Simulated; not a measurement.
Total energies of `FC1=CC(F)(F)C1(F)F`.

```xyz
10

F     0.3106    2.2575   -0.8169
C     0.1746    1.0057   -0.4835
C     0.3386   -0.1461   -1.1319
C    -0.0487   -0.9477    0.0738
F     0.9047   -1.7434    0.5876
F    -1.1658   -1.6861   -0.0392
C    -0.2402    0.4098    0.8308
F     0.5820    0.6125    1.8685
F    -1.4883    0.6702    1.2410
H     0.6327   -0.4324   -2.1301
```

Charge 0, multiplicity 1. All single points use the PBE0-D4/def2-TZVP geometry. Basis def2-TZVPP, the Gaussian-basis code of the program.

RPA on PBE orbitals: Hartree–Fock energy of these orbitals -649.34750 Eh, correlation -2.77097 Eh (frozen core).

```tsv
functional	energy without D4 (Eh)	D4 term (kJ/mol)
LDA (SPW92)	-647.94148	–
B97M-V	-652.28724	–
```

(1) Give the same for PBE, revPBE, BLYP, r2SCAN, PBE0, B3LYP, r2SCANh, r2SCAN0, HSE06 (plane-wave form), BHLYP, CAM-B3LYP, LC-ωPBE, ωB97X-V, ωB97M-V, B2PLYP, PBE-QIDH. (An estimate is asked.)

B3LYP takes the VWN-RPA correlation (the form of Gaussian; ORCA's B3LYP/G). HSE06 is the plane-wave form, built on full-range PBE exchange. The double hybrids freeze the cores in their second-order part.

Results:

(1) Computed: 
```
             functional  energy without D4 (Eh)  D4 term (kJ/mol)
                    PBE              -651.81146             -22.6
                 revPBE              -652.24779             -77.6
                   BLYP              -652.36886             -51.0
                 r2SCAN              -652.17343              -5.7
                   PBE0              -651.81237             -18.9
                  B3LYP              -652.45211             -36.1
                r2SCANh              -652.13722              -5.9
                r2SCAN0              -652.08539              -6.5
HSE06 (plane-wave form)              -651.78511             -17.4
                  BHLYP              -652.18130             -24.7
              CAM-B3LYP              -652.27164             -18.8
                LC-ωPBE              -652.08455                 –
                ωB97X-V              -652.25414                 –
                ωB97M-V              -652.30355                 –
                 B2PLYP              -652.06518                 –
               PBE-QIDH              -651.72208                 –
```

LC-ωPBE has ω = 0.4 bohr⁻¹.

Wall-clock times of runs on this molecule (10 atoms): LC-wPBE/def2-TZVPP single point, 2.4 s; PBE0-D4/def2-TZVPP single point, 2.9 s; wB97X-V/def2-TZVPP single point, 6.5 s; wB97M-V/def2-TZVPP single point, 10 s; PBE0-D4/def2-TZVP relaxation, 28 s; PBE0-D4/def2-TZVP vibrational analysis, 3.1 min. They ran on 4 threads of AMD EPYC 9R14. The hosts were shared, and the program was a development build.
